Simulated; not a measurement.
Harmonic frequencies (cm⁻¹) at PBE0-D4/def2-TZVP from the program: 51, 75, 131, 172, 225, 259, 339, 350, 367, 583, 787, 816, 938, 979, 1163, 1184, 1224, 1484, 1498, 1500, 3042, 3114, 3143, 3931.

Each molecule was computed in one conformer, which needn't be the lowest.

Task: Which molecule is it?
A. `OC(F)(Cl)O[SiH3]`
B. `CN[SiH2]F`
C. `O[Si](O)([SiH3])Br`
D. `CO[Si](O)(F)Cl`

Result: D.

Wall-clock times of runs on species here: PBE0-D4/def2-TZVP vibrational analysis (4 runs), 67 s to 3.2 min each. They ran on 2 to 4 threads of various AMD EPYC, Arm Neoverse and Intel Xeon processors. Shared hosts; development build.
